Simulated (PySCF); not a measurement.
PySCF job for FH₇OSi₃, SMILES [SiH3][Si@@H](F)[SiH2]O, PBE/def2-TZVP. Geometry optimised at PBE0-D3(BJ)/def2-SVP. The structure was generated by enumeration; whether it is a known compound was not checked. The values are those of a single conformer.

```python
import numpy as np
from pyscf import gto, scf, dft, lo
from pyscf.data import radii
from pyscf.prop.polarizability import rks as pol

mol = gto.M(
    atom='''
    O    -0.46612227    2.16683653   -0.49133748
    Si   -1.29358963    1.11214894    0.51501531
    Si   -0.28354089   -0.93111733   -0.04420868
    F    -0.18226870   -1.87378748    1.29326660
    Si    1.86175057   -0.43185339   -0.85301116
    H    -0.66668350    3.10494441   -0.42106027
    H    -1.06878089    1.42643885    1.96302561
    H    -2.77091774    1.15892829    0.26953554
    H    -1.06761318   -1.69218667   -1.06583157
    H     2.58131381    0.45030709    0.11410486
    H     2.65949195   -1.68077217   -1.05529437
    H     1.71790537    0.27324021   -2.16231597
    ''',
    basis='def2-TZVP',
    charge=0,
    spin=0,
    max_memory=1600,
    verbose=4,
)
mf = dft.RKS(mol, xc='pbe').density_fit(auxbasis='def2-universal-jkfit')
mf.grids.level = 3
mf.conv_tol = 1e-10
mf.max_cycle = 100
mf.kernel()
mf.analyze()

# [left out here: the lines that compute and print the populations, bond orders and multipoles]
```

Output:

```
[...]
MO #159 energy= 2.32551802965557   occ= 0
MO #160 energy= 2.41571049885363   occ= 0
MO #161 energy= 2.43160706671751   occ= 0
MO #162 energy= 2.50765779274533   occ= 0
MO #163 energy= 2.53751635603589   occ= 0
MO #164 energy= 2.59477820137726   occ= 0
MO #165 energy= 2.64556048118299   occ= 0
MO #166 energy= 2.66102352900629   occ= 0
MO #167 energy= 2.70645788335869   occ= 0
MO #168 energy= 2.76428558328454   occ= 0
MO #169 energy= 2.79339049365138   occ= 0
MO #170 energy= 2.80533985692684   occ= 0
MO #171 energy= 2.85330101943041   occ= 0
MO #172 energy= 3.21028810516965   occ= 0
MO #173 energy= 3.223003893263     occ= 0
MO #174 energy= 3.26250703443684   occ= 0
MO #175 energy= 3.55424952380126   occ= 0
MO #176 energy= 3.70386292863547   occ= 0
MO #177 energy= 3.92150369038328   occ= 0
MO #178 energy= 5.00463372637068   occ= 0
MO #179 energy= 5.01252440833862   occ= 0
MO #180 energy= 5.05734437410029   occ= 0
MO #181 energy= 5.05979377243267   occ= 0
MO #182 energy= 5.28097042421119   occ= 0
MO #183 energy= 5.31678110846001   occ= 0
MO #184 energy= 6.01636238449838   occ= 0
MO #185 energy= 6.0285207436893    occ= 0
MO #186 energy= 6.03403723897725   occ= 0
MO #187 energy= 6.0469880361288    occ= 0
MO #188 energy= 6.05949467226879   occ= 0
MO #189 energy= 6.10535583364718   occ= 0
MO #190 energy= 6.12720946658029   occ= 0
MO #191 energy= 6.2026660274029    occ= 0
MO #192 energy= 6.23480183404933   occ= 0
MO #193 energy= 6.24279458109166   occ= 0
MO #194 energy= 6.32950030230869   occ= 0
MO #195 energy= 6.40903575744657   occ= 0
MO #196 energy= 6.41738346914825   occ= 0
MO #197 energy= 6.72423436675101   occ= 0
MO #198 energy= 6.73652942614531   occ= 0
MO #199 energy= 6.73735935400807   occ= 0
MO #200 energy= 6.74845201699648   occ= 0
MO #201 energy= 6.75611273467057   occ= 0
MO #202 energy= 6.789817833657     occ= 0
MO #203 energy= 6.79855979489298   occ= 0
MO #204 energy= 6.87059047685316   occ= 0
MO #205 energy= 7.03623647900726   occ= 0
MO #206 energy= 8.16211563526355   occ= 0
MO #207 energy= 8.16268185806591   occ= 0
MO #208 energy= 8.40185774994005   occ= 0
MO #209 energy= 8.40812097379587   occ= 0
MO #210 energy= 8.55170850689024   occ= 0
MO #211 energy= 10.4244939342468   occ= 0
MO #212 energy= 10.6458938391834   occ= 0
MO #213 energy= 10.8244988763716   occ= 0
MO #214 energy= 43.0388206632671   occ= 0
MO #215 energy= 56.4479583640405   occ= 0
 ** Mulliken pop on meta-lowdin orthogonal AOs  **
 ** Mulliken pop  **
pop of  0 O 1s            1.99993
pop of  0 O 2s            1.64418
pop of  0 O 3s            0.00342
pop of  0 O 4s            0.00099
pop of  0 O 5s            0.00009
pop of  0 O 2px           1.81975
pop of  0 O 2py           1.42197
pop of  0 O 2pz           1.80889
pop of  0 O 3px           0.00572
pop of  0 O 3py           0.00341
pop of  0 O 3pz           0.00570
pop of  0 O 4px           0.00049
pop of  0 O 4py           0.00037
pop of  0 O 4pz           0.00053
pop of  0 O 3dxy          0.00198
pop of  0 O 3dyz          0.00170
pop of  0 O 3dz^2         0.00224
pop of  0 O 3dxz          0.00301
pop of  0 O 3dx2-y2       0.00217
pop of  0 O 4dxy          0.00021
pop of  0 O 4dyz          0.00024
pop of  0 O 4dz^2         0.00020
pop of  0 O 4dxz          0.00043
pop of  0 O 4dx2-y2       0.00012
pop of  0 O 4f-3          0.00030
pop of  0 O 4f-2          0.00010
pop of  0 O 4f-1          0.00027
pop of  0 O 4f+0          0.00009
pop of  0 O 4f+1          0.00005
pop of  0 O 4f+2          0.00012
pop of  0 O 4f+3          0.00021
pop of  1 Si 1s           1.99998
pop of  1 Si 2s           1.99957
pop of  1 Si 3s           1.08030
pop of  1 Si 4s           0.00397
pop of  1 Si 5s           0.00032
pop of  1 Si 2px          1.99979
pop of  1 Si 2py          1.99979
pop of  1 Si 2pz          1.99979
pop of  1 Si 3px          0.79603
pop of  1 Si 3py          0.71605
pop of  1 Si 3pz          0.74673
pop of  1 Si 4px          0.00918
pop of  1 Si 4py          0.00692
pop of  1 Si 4pz          0.01003
pop of  1 Si 5px          0.00088
pop of  1 Si 5py          0.00078
pop of  1 Si 5pz          0.00090
pop of  1 Si 6px          0.00010
pop of  1 Si 6py          0.00009
pop of  1 Si 6pz          0.00011
pop of  1 Si 3dxy         0.00896
pop of  1 Si 3dyz         0.00703
pop of  1 Si 3dz^2        0.01475
pop of  1 Si 3dxz         0.00457
pop of  1 Si 3dx2-y2      0.01092
pop of  1 Si 4dxy         0.00108
pop of  1 Si 4dyz         0.00151
pop of  1 Si 4dz^2        0.00265
pop of  1 Si 4dxz         0.00069
pop of  1 Si 4dx2-y2      0.00254
pop of  1 Si 4f-3         0.00034
pop of  1 Si 4f-2         0.00021
pop of  1 Si 4f-1         0.00043
pop of  1 Si 4f+0         0.00116
pop of  1 Si 4f+1         0.00033
pop of  1 Si 4f+2         0.00027
pop of  1 Si 4f+3         0.00100
pop of  2 Si 1s           1.99998
pop of  2 Si 2s           1.99958
pop of  2 Si 3s           1.10617
pop of  2 Si 4s           0.00428
pop of  2 Si 5s           0.00037
pop of  2 Si 2px          1.99980
pop of  2 Si 2py          1.99979
pop of  2 Si 2pz          1.99978
pop of  2 Si 3px          0.90762
pop of  2 Si 3py          0.75112
pop of  2 Si 3pz          0.56879
pop of  2 Si 4px          0.00906
pop of  2 Si 4py          0.01059
pop of  2 Si 4pz          0.01084
pop of  2 Si 5px          0.00024
pop of  2 Si 5py          0.00069
pop of  2 Si 5pz          0.00124
pop of  2 Si 6px          0.00005
pop of  2 Si 6py          0.00008
pop of  2 Si 6pz          0.00013
pop of  2 Si 3dxy         0.00839
pop of  2 Si 3dyz         0.00580
pop of  2 Si 3dz^2        0.01327
pop of  2 Si 3dxz         0.01179
pop of  2 Si 3dx2-y2      0.00661
pop of  2 Si 4dxy         0.00172
pop of  2 Si 4dyz         0.00384
pop of  2 Si 4dz^2        0.00160
pop of  2 Si 4dxz         0.00192
pop of  2 Si 4dx2-y2      0.00142
pop of  2 Si 4f-3         0.00021
pop of  2 Si 4f-2         0.00096
pop of  2 Si 4f-1         0.00080
pop of  2 Si 4f+0         0.00047
pop of  2 Si 4f+1         0.00049
pop of  2 Si 4f+2         0.00065
pop of  2 Si 4f+3         0.00074
pop of  3 F 1s            1.99995
pop of  3 F 2s            1.85079
pop of  3 F 3s            0.00147
pop of  3 F 4s            0.00047
pop of  3 F 5s            0.00003
pop of  3 F 2px           1.92686
pop of  3 F 2py           1.87152
pop of  3 F 2pz           1.81569
pop of  3 F 3px           0.00364
pop of  3 F 3py           0.00259
pop of  3 F 3pz           0.00152
pop of  3 F 4px           0.00011
pop of  3 F 4py           0.00029
pop of  3 F 4pz           0.00054
pop of  3 F 3dxy          0.00059
pop of  3 F 3dyz          0.00285
pop of  3 F 3dz^2         0.00208
pop of  3 F 3dxz          0.00110
pop of  3 F 3dx2-y2       0.00072
pop of  3 F 4dxy          0.00010
pop of  3 F 4dyz          0.00053
pop of  3 F 4dz^2         0.00036
pop of  3 F 4dxz          0.00018
pop of  3 F 4dx2-y2       0.00013
pop of  3 F 4f-3          0.00001
pop of  3 F 4f-2          0.00003
pop of  3 F 4f-1          0.00010
pop of  3 F 4f+0          0.00004
pop of  3 F 4f+1          0.00002
pop of  3 F 4f+2          0.00005
pop of  3 F 4f+3          0.00001
pop of  4 Si 1s           1.99998
pop of  4 Si 2s           1.99955
pop of  4 Si 3s           1.14096
pop of  4 Si 4s           0.00310
pop of  4 Si 5s           0.00025
pop of  4 Si 2px          1.99978
pop of  4 Si 2py          1.99978
pop of  4 Si 2pz          1.99978
pop of  4 Si 3px          0.90424
pop of  4 Si 3py          0.86862
pop of  4 Si 3pz          0.87423
pop of  4 Si 4px          0.00693
pop of  4 Si 4py          0.00886
pop of  4 Si 4pz          0.00809
pop of  4 Si 5px          0.00032
pop of  4 Si 5py          0.00048
pop of  4 Si 5pz          0.00030
pop of  4 Si 6px          0.00005
pop of  4 Si 6py          0.00007
pop of  4 Si 6pz          0.00006
pop of  4 Si 3dxy         0.00402
pop of  4 Si 3dyz         0.00531
pop of  4 Si 3dz^2        0.00462
pop of  4 Si 3dxz         0.00375
pop of  4 Si 3dx2-y2      0.00499
pop of  4 Si 4dxy         0.00228
pop of  4 Si 4dyz         0.00140
pop of  4 Si 4dz^2        0.00111
pop of  4 Si 4dxz         0.00094
pop of  4 Si 4dx2-y2      0.00043
pop of  4 Si 4f-3         0.00018
pop of  4 Si 4f-2         0.00048
pop of  4 Si 4f-1         0.00074
pop of  4 Si 4f+0         0.00034
pop of  4 Si 4f+1         0.00020
pop of  4 Si 4f+2         0.00032
pop of  4 Si 4f+3         0.00078
pop of  5 H 1s            0.63361
pop of  5 H 2s            0.00672
pop of  5 H 3s            0.00630
pop of  5 H 2px           0.00152
pop of  5 H 2py           0.00058
pop of  5 H 2pz           0.00150
pop of  6 H 1s            1.08612
pop of  6 H 2s            0.00374
pop of  6 H 3s            0.00122
pop of  6 H 2px           0.00021
pop of  6 H 2py           0.00040
pop of  6 H 2pz           0.00323
pop of  7 H 1s            1.08690
pop of  7 H 2s            0.00351
pop of  7 H 3s            0.00119
pop of  7 H 2px           0.00335
pop of  7 H 2py           0.00018
pop of  7 H 2pz           0.00026
pop of  8 H 1s            1.06990
pop of  8 H 2s            0.00364
pop of  8 H 3s            0.00085
pop of  8 H 2px           0.00096
pop of  8 H 2py           0.00124
pop of  8 H 2pz           0.00139
pop of  9 H 1s            1.04762
pop of  9 H 2s            0.00334
pop of  9 H 3s            0.00043
pop of  9 H 2px           0.00070
pop of  9 H 2py           0.00108
pop of  9 H 2pz           0.00123
pop of  10 H 1s           1.04985
pop of  10 H 2s           0.00325
pop of  10 H 3s           0.00046
pop of  10 H 2px          0.00088
pop of  10 H 2py          0.00206
pop of  10 H 2pz          0.00007
pop of  11 H 1s           1.04242
pop of  11 H 2s           0.00334
pop of  11 H 3s           0.00050
pop of  11 H 2px          0.00004
pop of  11 H 2py          0.00074
pop of  11 H 2pz          0.00230
 [note: PySCF takes these on meta-Lowdin orbitals]
 ** Mulliken atomic charges  **
charge of    0O =     -0.72890
charge of    1Si =      0.57027
charge of    2Si =      0.56913
charge of    3F =     -0.48437
charge of    4Si =      0.15270
charge of    5H =      0.34977
charge of    6H =     -0.09492
charge of    7H =     -0.09541
charge of    8H =     -0.07798
charge of    9H =     -0.05440
charge of   10H =     -0.05656
charge of   11H =     -0.04933
Dipole moment(X, Y, Z, Debye): -0.67256,  2.00889, -0.56041
Mulliken charges [-0.4777  0.2115  0.3866 -0.2955 -0.0056  0.3096 -0.0328 -0.0343 -0.0357
 -0.0081 -0.0112 -0.0067] spin [0. 0. 0. 0. 0. 0. 0. 0. 0. 0. 0. 0.]
lowdin charges [-0.1249  0.0311 -0.0067 -0.0107  0.1041  0.1727 -0.0348 -0.0385 -0.0256
 -0.0228 -0.0259 -0.0181] spin [0. 0. 0. 0. 0. 0. 0. 0. 0. 0. 0. 0.]
meta_lowdin charges [-0.7289  0.5703  0.5691 -0.4844  0.1527  0.3498 -0.0949 -0.0954 -0.078
 -0.0544 -0.0566 -0.0493] spin [0. 0. 0. 0. 0. 0. 0. 0. 0. 0. 0. 0.]
IAO charges [-0.7771  0.6636  0.6398 -0.5221  0.2324  0.3671 -0.1268 -0.1264 -0.1083
 -0.0814 -0.0833 -0.0775] spin [0. 0. 0. 0. 0. 0. 0. 0. 0. 0. 0. 0.]
bond order O1-Si2: Mayer 1.196, Wiberg (Lowdin) 1.694
bond order Si2-Si3: Mayer 0.917, Wiberg (Lowdin) 1.075
bond order Si3-F4: Mayer 1.089, Wiberg (Lowdin) 1.697
bond order Si2-Si5: Mayer 0.037, Wiberg (Lowdin) 0.117
bond order Si3-Si5: Mayer 0.938, Wiberg (Lowdin) 1.138
bond order O1-H6: Mayer 0.881, Wiberg (Lowdin) 1.024
bond order Si2-H6: Mayer 0.031, Wiberg (Lowdin) 0.107
bond order Si2-H7: Mayer 0.904, Wiberg (Lowdin) 0.933
bond order Si2-H8: Mayer 0.905, Wiberg (Lowdin) 0.937
bond order Si3-H9: Mayer 0.889, Wiberg (Lowdin) 0.908
bond order Si5-H10: Mayer 0.935, Wiberg (Lowdin) 0.956
bond order Si5-H11: Mayer 0.934, Wiberg (Lowdin) 0.955
bond order Si5-H12: Mayer 0.930, Wiberg (Lowdin) 0.952
dipole / D [-0.6726  2.0089 -0.5604] traceless quadrupole (Buckingham) / D A [[-1.3077 -3.1406  0.4045]
 [-3.1406  6.0321  3.4761]
 [ 0.4045  3.4761 -4.7244]]
ESP charges [-0.6257  0.273   0.4435 -0.2692 -0.005   0.4431 -0.0656 -0.0737 -0.0908
 -0.0048 -0.0181 -0.0067]
Isotropic polarizability 91.4490244393
Polarizability anisotropy 20.3915535823
 [note: both in bohr³. This anisotropy is taken from the diagonal elements only and depends on the axes; the rotation-invariant one is larger, as it includes the off-diagonal elements (xy -8.52, xz -11.23, yz 5.76)]
```

Self-consistency was reached.
